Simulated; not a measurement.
Si2+, 12 electrons, occupied as [Ne] 3s1.75 4f0.25 (fractional occupations, a model configuration). Calculated with a radial shooting solver on a logarithmic mesh with Libxc functionals: non-relativistic Kohn-Sham, r2SCAN, spin-polarised, spherical densities, point nucleus; open shells are filled with parallel spins first; meta-GGA in the generalised Kohn-Sham scheme.

Normalised radial functions P(r) = r R(r), r in bohr:

```
   r/bohr * 2s up, o 3s up, + 3p down (the largest magnitude, 1.38, reaches the edge; | marks zero, & curves that meet)
  0.01656                             + o    *
  0.02191                             +  o    *
  0.02898                             +  o      *
  0.03804                             |+  o      *
  0.05034                             |+  o       *
   0.0666                             |+  o       *
  0.08812                             | +o       *
   0.1166                             | o+  *
    0.153                             &   +
   0.2025                    *     o  |    +
   0.2679           *           o     |     +
   0.3545    *                 o      |     +
   0.4653  *                   o      |    +
   0.6157     *                    o  | +
   0.8146            *             +  |  o
    1.078                    *+       |         o
    1.415                 +        *  |              o
    1.872               +            *|              o
    2.477                +            *          o
    3.277                     +       *     o
    4.302                          +  * o
    5.692                            +&
    7.531                             &
    9.964                             &
    13.08                             &
     17.3                             &
     22.9                             &
```

2s up: eigenvalue -166.78 eV, 1 radial node at r = 0.153 bohr, <r> = 0.566 bohr, 90 % of the charge inside 0.891 bohr. 3s up: eigenvalue -30.564 eV, 2 radial nodes at r = 0.150, 0.715 bohr, <r> = 1.94 bohr, 90 % of the charge inside 2.87 bohr. 3p down (empty): eigenvalue -21.396 eV, 1 radial node at r = 0.705 bohr, <r> = 2.18 bohr, 90 % of the charge inside 3.26 bohr.

The calculation behind this took 0.1 s (wall time) on one thread (processor not recorded).
